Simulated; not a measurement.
Trend from Ac+ to Lr+: ionisation energy by Delta-SCF between NIST ground configurations, and size. Calculated with a radial shooting solver on a logarithmic mesh with Libxc functionals: scalar-relativistic Kohn-Sham, PBE, spin-polarised, spherical densities, finite nucleus; open shells are filled with parallel spins first (spin-orbit coupling, left out, can overturn this in heavy ions); Fermi nuclear charge, rms radius of each element as measured or else 0.836 A^(1/3) + 0.57 fm.

species,configuration,configuration of the ion,IE (eV),NIST (eV),kind,-e(HOMO) (eV),outermost,<r> outermost (bohr)
Ac+,[Rn] 7s2,[Rn] 7s1,11.752,11.75,semi-emp.,9.265 (7s),7s,3.94
Th+,[Rn] 6d1 7s2,[Rn] 5f1 6d1,11.679,12.1,exp.,9.781 (6d),7s,3.74
Pa+,[Rn] 5f2 7s2,[Rn] 5f2 6d1,12.592,11.9,semi-emp.,9.608 (7s),7s,3.79
U+,[Rn] 5f3 7s2,[Rn] 5f4,11.247,11.6,exp.,9.739 (7s),7s,3.73
Np+,[Rn] 5f4 6d1 7s1,[Rn] 5f5,10.040,11.5,semi-emp.,8.523 (6d),7s,3.64
Pu+,[Rn] 5f6 7s1,[Rn] 5f6,12.068,11.5,semi-emp.,9.166 (5f),7s,3.72
Am+,[Rn] 5f7 7s1,[Rn] 5f7,12.232,11.7,semi-emp.,9.463 (7s),7s,3.67
Cm+,[Rn] 5f7 7s2,[Rn] 5f8,11.972,12.4,semi-emp.,10.203 (7s),7s,3.54
Bk+,[Rn] 5f9 7s1,[Rn] 5f9,12.478,11.9,semi-emp.,8.374 (5f),7s,3.58
Cf+,[Rn] 5f10 7s1,[Rn] 5f10,12.596,12.0,semi-emp.,9.350 (5f),7s,3.55
Es+,[Rn] 5f11 7s1,[Rn] 5f11,12.715,12.2,semi-emp.,9.823 (7s),7s,3.51
Fm+,[Rn] 5f12 7s1,[Rn] 5f12,12.836,12.4,semi-emp.,9.913 (7s),7s,3.47
Md+,[Rn] 5f13 7s1,[Rn] 5f13,12.960,12.4,semi-emp.,10.006 (7s),7s,3.44
No+,[Rn] 5f14 7s1,[Rn] 5f14,13.087,12.93,theory,10.101 (7s),7s,3.40
Lr+,[Rn] 5f14 7s2,[Rn] 5f14 7s1,14.570,14.54,theory,11.441 (7s),7s,3.18

Reference values: NIST Atomic Spectra Database (exp. = measured, semi-emp. = semi-empirical, theory = theoretical value adopted there). Open shells are spherical and high-spin; term and fine-structure splittings are not resolved. Spin-orbit splitting is averaged out at the scalar-relativistic level.

Cost: 30 timed runs behind this took 0.25 to 0.37 s of wall time each (median 0.29 s), on one thread (processor not recorded).
